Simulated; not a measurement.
Species: Fl. Configuration: [Rn] 5f14 6d10 7s2 7p2 (a chosen configuration; the ground configuration is not known). Method: Dirac Kohn-Sham, exchange-only B88, spin-unpolarised, spherical densities, finite nucleus; open shells fill j = l - 1/2 first; Fermi nuclear charge, rms radius 6.1 fm (estimated from 0.836 A^(1/3) + 0.57 fm); computed with a radial shooting solver on a logarithmic mesh with Libxc functionals.

X-ray form factor f0, the Fourier transform of the density (f0(0) = 114):

| sin(theta)/lambda (1/angstrom) | f0 (electrons) |
|---|---|
| 0.05 | 112.491 |
| 0.1 | 108.550 |
| 0.15 | 103.324 |
| 0.2 | 97.724 |
| 0.25 | 92.251 |
| 0.3 | 87.120 |
| 0.4 | 78.049 |
| 0.5 | 70.389 |
| 0.6 | 63.860 |
| 0.8 | 53.427 |
| 1 | 45.690 |
| 1.25 | 38.692 |
| 1.5 | 33.541 |
| 2 | 25.767 |

Cost: the calculation behind this took 0.31 s of wall time on one thread (processor not recorded).
